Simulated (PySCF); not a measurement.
Consider 1,3,5-norcaratriene, `c1ccc2c(c1)C2` (C7H6). Optimised structure (Å), atoms numbered from 1:
```
C    -1.5529    0.6038   -0.0817
C    -1.4685   -0.7746    0.1562
C    -0.2339   -1.4485    0.2534
C     0.8544   -0.6186    0.0920
C     0.7727    0.7108   -0.1378
C    -0.4090    1.4122   -0.2413
C     2.1423    0.1216   -0.0595
H    -2.5428    1.0634   -0.1457
H    -2.3956   -1.3429    0.2695
H    -0.1853   -2.5246    0.4387
H    -0.4914    2.4861   -0.4270
H     2.7339   -0.0011   -0.9794
H     2.7658    0.3130    0.8270
```

Energies: M06-2X/def2-TZVP (PySCF, density fitting, integration grid level 3) on PBE0-D3(BJ)/def2-SVP structures. Zero-point and thermal terms (298.15 K, 1 bar) come from unscaled GFN2-xTB harmonic frequencies, with soft modes damped to free rotors in the entropy. These were taken at the GFN2-xTB minima.

(1) Rank these bonds by dissociation enthalpy, weakest first.
A. C7–H
B. C3–H

Not ranked, since the method can't order them against a listed neighbour: C1–H (464 kJ/mol).

(2) For C7–H, what are ΔE (electronic) and ΔG(298 K) of the homolysis?

## Answers

(1) A (369 kJ/mol), B (459 kJ/mol).

(2) ΔE = 400 and ΔG = 332 kJ/mol, beside ΔH = 369 kJ/mol. The radicals are `[CH]1c2ccccc21` and H•.

Known limits: the order of C3–H and C1–H is undecided: the gaps lie inside the method's error (some 10 kJ/mol, one structure a species); radicals beside a multiple bond are drawn in one resonance form, and their spin spreads.

Timing: the PySCF run behind this (13 atoms in its input) needed 9.3 min on one thread of Arm Neoverse N1, with a peak memory of 0.9 GiB. The host was shared, so the time is rough.
